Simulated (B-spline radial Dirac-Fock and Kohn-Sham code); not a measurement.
These are calculated numbers from a radial B-spline solver; the model is relaxed Dirac-Fock hole states (ΔSCF) with Breit and QED corrections and a finite nucleus. Free atoms and ions in their tabulated ground configurations, energies from the vacuum level.

Q: Order these levels by binding energy, lowest first.
A. Np⁺ 3p1/2
B. Gd³⁺ 2p3/2
C. Cm⁷⁺ 3p1/2
D. Ts 3s
E. Sg 3p3/2
F. Nd 2p3/2

A: A (5384.8 eV), C (6054.4 eV), F (6213.3 eV), E (6365.7 eV), B (7282.0 eV), D (12316.3 eV).
